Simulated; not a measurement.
All-electron atom: neutral oganesson in [Rn] 5f14 6d10 7s2 7p6 (a chosen configuration; the ground configuration is not known). Method: Dirac Kohn-Sham, PBE, spin-unpolarised, spherical densities, point nucleus; computed with a radial shooting solver on a logarithmic mesh with Libxc functionals.

X-ray form factor f0, the Fourier transform of the density (f0(0) = 118):

sin(theta)/lambda (1/angstrom)  f0 (electrons)
0.05                                   116.263
0.1                                    111.871
0.15                                   106.330
0.2                                    100.638
0.25                                    95.186
0.3                                     90.078
0.4                                     80.928
0.5                                     73.107
0.6                                     66.431
0.8                                     55.753
1                                       47.733
1.25                                    40.384
1.5                                     35.028
2                                       27.232

The calculation behind this took 0.19 s of wall time on one thread (processor not recorded).
